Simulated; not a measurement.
Input (wB97X-V/def2-TZVP):

Input:
```yaml
crystal:
  periodic: [false, false, false]
  atoms:
    - {symbol: Mn, position_ang: [-0.00000000, -0.00000000, -1.40628783]}
    - {symbol: Br, position_ang: [0.00000000, 0.00000000, 1.00449130]}
basis:
  gaussian:
    orbitals: def2-TZVP
hamiltonian:
  xc: {name: wB97X-V}
magnetization: {spin_polarized: true, initial_magnetization: 6}
relax: {f_tol: 0.003, max_steps: 100}
```

End of the output:

```
the calculation of the forces begins
reference -101357.29080399 eV, -3724.8117346075 hartree; 33, 27 occupied and 60, 66 virtual orbitals, 789 factors
relax step   3: F+E_penalty+E_count = -101357.29080253 eV  Δ(F+E_penalty+E_count) = -1.125e-5 eV  max|allowed force component| = 5.415e-5 eV/Å  Δτ_max = 0.0008 Å  (26 SCF iters, accepted)
integrals: 0.05 GiB planned
789 factors; integrals over basis functions are off by at most 2.3e-4 eV
integrals: 0.11 GiB planned
146 factors; integrals over basis functions are off by at most 5.8e-5 eV
mean field: 0.81 GiB planned
mean field -101357.29080253 eV, -3724.8117345536 hartree, gradient 6.3e-5 eV, S^2 12.002037; 1 other end points of the search recorded, 0 dependent functions left out
the calculation of the forces begins
reference -101357.29080399 eV, -3724.8117346075 hartree; 33, 27 occupied and 60, 66 virtual orbitals, 789 factors
Total energy: -101357.29080399 eV, -3724.8117346075 hartree
Atom 0 at     0.000000    -0.000000    -1.396018 Å, force     0.000000     0.000000    -0.000054 eV/Å
Atom 1 at    -0.000000     0.000000     0.994222 Å, force     0.000000     0.000000     0.000054 eV/Å
Dipole moment:     0.000000    -0.000000    -0.692154 e Å
```
